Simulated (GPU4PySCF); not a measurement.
Al2(mu-Me)2(OMe)4 (C₆H₁₈Al₂O₄), SMILES C[O][Al]([CH3])[O]C.C[O][Al]([CH3])[O]C (of the two monomers; the molecule is their bridged dimer), neutral, multiplicity 1.

The structure is a stationary point at ωB97X-D3(BJ)/def2-TZVP. The isomer is the one that the SMILES or the coordinates give; other isomers of the formula were not compared. The values are those of a single conformer.

Two levels are set side by side: TDDFT-PBE/def2-SVPD (GPU4PySCF) and TDDFT-B3LYP/def2-SVPD (GPU4PySCF). Vertical, same geometry. The lowest singlet is HOMO→LUMO 100 % with PBE and HOMO→LUMO 92 % with the other functional; states are paired by order. Differences are taken from unrounded values.

| quantity | TDDFT-PBE |
|---|---|
| lowest singlet excitation (eV) | 5.40 |
| lowest triplet excitation (TDA) (eV) | 5.35 |

Question: These are the TDDFT-PBE values. What does TDDFT-B3LYP give? (The exact figures need the calculation; the answer reports its results.)

Answer: 
```json
[
 {"quantity": "lowest singlet excitation (eV)", "TDDFT-B3LYP": "6.38", "TDDFT-PBE minus TDDFT-B3LYP": "-0.98"},
 {"quantity": "lowest triplet excitation (TDA) (eV)", "TDDFT-B3LYP": "6.29", "TDDFT-PBE minus TDDFT-B3LYP": "-0.94"}
]
```

Functionals without exact exchange tend to place singlet excitations lower, as here. Differences between two approximate levels are no errors against the true value.
